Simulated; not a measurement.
Reactions of CH6ClNSi, SMILES `CN[SiH2]Cl`.

Computed with an electronic-structure code on PBE0-D4/def2-TZVP structures; ΔE is electronic, products minus reactants. CBS: MP2 limit from def2 TZ/QZ plus the TZ coupled-cluster correction, frozen cores. This one scheme is used for every species. Functionals use def2-TZVPP. For Br, Ge outer-core shells are correlated without core-valence functions, which leaves a few kJ/mol of doubt a bond. Scalar relativity is left out up to krypton. One conformer a species, not always the lowest.

| reaction | HF/CBS(def2) (kJ/mol) | ωB97X-V (kJ/mol) |
| --- | --- | --- |
| `CN[SiH2]Cl` + `[SH][GeH]([Cl])[Cl]` → `CN[SiH](S)Cl` + `[Cl][GeH2][Cl]` | -13 | -18 |
| `CN[SiH2]Cl` + `CCCCN` → `CN[SiH2]CN` + `CCCCl` | 155 | 144 |
| `CN[SiH2]Cl` + `C=CN([SiH3])[SiH2]Cl` → `C=CN([SiH2]Cl)[SiH2]Cl` + `CN[SiH3]` | 2 | 4 |
| `CN[SiH2]Cl` + `C=CN[SiH3]` → `C=CN([SiH3])[SiH2]Cl` + CH₃NH₂ | 30 | 16 |
| `CN[SiH2]Cl` + `O[SiH](O)F` → `O[SiH](F)O[SiH2]Cl` + CH₃NH₂ | -66 | -53 |
| `CN[SiH2]Cl` + `F[Si](F)(S)Cl` → `F[Si](F)(Cl)S[SiH2]Cl` + CH₃NH₂ | 19 | 5 |
| `CN[SiH2]Cl` + `BOC` → `BOC[SiH2]Cl` + CH₃NH₂ | 89 | 80 |
| `CN[SiH2]Cl` + `COCCOC=O` → `O=COC[SiH2]Cl` + `CNCOC` | 99 | 88 |
| `CN[SiH2]Cl` + `C[O][AlH][Br]` → `CN[SiH](Cl)OC` + `[AlH2][Br]` | 27 | 30 |
| `CN[SiH2]Cl` + `[NH2][AlH2]` → `[AlH2][NH][SiH2]Cl` + CH₃NH₂ | -6 | -2 |

Give the CCSD(T)/CBS values in the same order. (An estimate is asked.)

The program gave: -18, 147, 3, 11, -54, 3, 81, 91, 31, -3 kJ/mol.

Largest T1 diagnostic: 0.014, for `O=COC[SiH2]Cl`.

Wall times of runs on species here (4 to 16 atoms): PBE0-D4/def2-TZVPP single point (26 runs), 1 to 8 s each on 2 to 4 threads, plus one NVIDIA H100 GPU for 5 of the runs; PBE0-D4/def2-TZVP vibrational analysis (18 runs), 25 s to 4.7 min each on 2 to 4 threads, plus one NVIDIA H100 GPU for 3 of the runs. They ran on various AMD EPYC, Arm Neoverse and Intel Xeon processors (where recorded). Some hosts and some GPUs were shared, so the times are rough. The program was a development build.
